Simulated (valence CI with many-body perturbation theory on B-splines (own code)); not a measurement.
## Db LXV: what the settings do

Computed by configuration interaction combined with many-body perturbation theory (CI+MBPT): five valence electrons over a frozen Dirac-Fock core [Kr], a basis of 6 s, 6 p, 5 d, 5 f, 1 g functions for each j, with the one-electron correlation potential Σ1 (screened to all orders), the two-electron term Σ2, the three-electron term Σ3, Breit, model QED; selected single and double excitations, second order for the rest, scaled by the run's own slope (own B-spline code, finite nucleus).

The last digits are not significant, and no measured levels were compared; by estimate large intervals hold to a few tenths of a per cent, small ones and those within an open d or f shell to about a per cent. The list stops below the first excitations out of the core. Only levels of the ground parity were solved; by the run's estimate the other parity begins above the list, which can be wrong where configurations are misplaced.

The reference run has the lowest level (4d3/2^4 4d5/2) J=5/2 and an ionisation energy of 4412.92 eV. Its largest variational space holds 9999 state functions.

Levels are named by their leading jj configuration (3d3/2^4 stands for four electrons in 3d with j = 3/2), which in mixed levels can hold well under half, so a name can repeat and another be missing. Letters in brackets count levels of one name in rising energy.

Changed runs:
A. scale of Σ1 1 → 0; scale of Σ2 1 → 0; three-electron term on → off; screening of Σ1 on → off
B. size limit of the variational space 10000 → 1500; second order for the rest on → off
C. highest l with Σ1, explicit Σ2 and valence Breit (higher l get mean screening factors) 3 → 0
D. box radius (bohr) 2.2974 → 0.35 (bad on purpose)

Excitation energies of the reference run in cm⁻¹, and shifts in cm⁻¹:

```
                      Level  Reference       A      B      C
(4d3/2^3 4d5/2^2) J=5/2 [a]     842605   -6644   +677  -4744
(4d3/2^3 4d5/2^2) J=7/2 [a]     899846   -3268   +712   -467
(4d3/2^3 4d5/2^2) J=3/2 [a]     909959   -4619   -229  -4624
   (4d3/2^3 4d5/2^2) J=11/2     911067   -1135   -830  +5794
    (4d3/2^3 4d5/2^2) J=9/2     938451    -971  +1151  +3211
(4d3/2^3 4d5/2^2) J=5/2 [b]     959379   -1815  +1229    +67
(4d3/2^3 4d5/2^2) J=7/2 [b]     978941    +242  +1002  +1855
    (4d3/2^3 4d5/2^2) J=1/2     985736   -1729  -1335  -2098
(4d3/2^3 4d5/2^2) J=3/2 [b]    1079110   -1789    +76  -4482
(4d3/2^2 4d5/2^3) J=5/2 [a]    1734890  -11698   +118  -9245
    (4d3/2^2 4d5/2^3) J=7/2    1783470   -8366   +328  -4497
   (4d3/2^2 4d5/2^3) J=11/2    1789290   -6432   -685  +1493
     Ionisation energy (eV)    4412.92   -6.91  -0.31  +5.15
```

Run D: It gave no result. The program said: "need at least one array to concatenate".

Time and hardware: 5 timed runs behind this (1 unconverged or failed) lasted 18 to 54 s of wall time each (median 35 s), on one thread of Arm Neoverse V1. The hosts were shared, so the times are rough.
